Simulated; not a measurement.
Cl4Ti, triplet, at a GFN2-xTB geometry (such geometries of metal compounds can be far from the true shape) (the multiplicity is a formal guess). Base run: the program with HF/STO-3G.

Geometry (Å):
```xyz
5

Ti     0.0003     0.0104     0.0199
Cl     1.7517    -0.5383    -1.1892
Cl     0.6294     0.5003     2.0681
Cl    -0.9746     1.7577    -0.8896
Cl    -1.4039    -1.6788     0.0921
```
Charge 0, spin multiplicity 3.
Orbitals are unrestricted.
All else is at the program's defaults.
Base energy -2658.30780 Eh.

The base run was repeated with changes; each row names its change, and settings that it needs were set with it.

| change | ΔE vs base (kcal/mol) | <S^2> |
|---|---|---|
| base | 0.000 | 2.003 |
| charge = 0; multiplicity = 1 | -154.7 | 0.000 |
| charge = 1; multiplicity = 2 | [?] | [?] |
| charge = 0; multiplicity = 5 | 171.7 | 6.004 |
| reference = restricted open-shell | 0.65 | 2.000 |
| charge = 1; multiplicity = 4 | [?] | [?] |
| charge = 0; multiplicity = 7 | 371.2 | 12.005 |
| charge = 0; multiplicity = 7; reference = restricted open-shell | 373.1 | 12.000 |
| charge = 1; multiplicity = 2; reference = restricted open-shell | 97.6 | 0.750 |
| charge = 2; multiplicity = 3 | 457.3 | 2.027 |
| charge = -1; multiplicity = 2 | [?] | [?] |

**Question.** Complete the blanks.

**Answer.** 
- charge = 1; multiplicity = 2, ΔE vs base (kcal/mol): 97.0
- charge = 1; multiplicity = 2, <S^2>: 0.759
- charge = 1; multiplicity = 4, ΔE vs base (kcal/mol): 213.2
- charge = 1; multiplicity = 4, <S^2>: 3.752
- charge = -1; multiplicity = 2, ΔE vs base (kcal/mol): -103.1
- charge = -1; multiplicity = 2, <S^2>: 0.753

All states are at the same geometry, so the differences are vertical. Another spin state of an ion may lie lower. Anions depend strongly on diffuse functions, and one that lies above the neutral species isn't bound at this level. A row whose <S^2> is well above S(S+1) is a mixture of spin states.
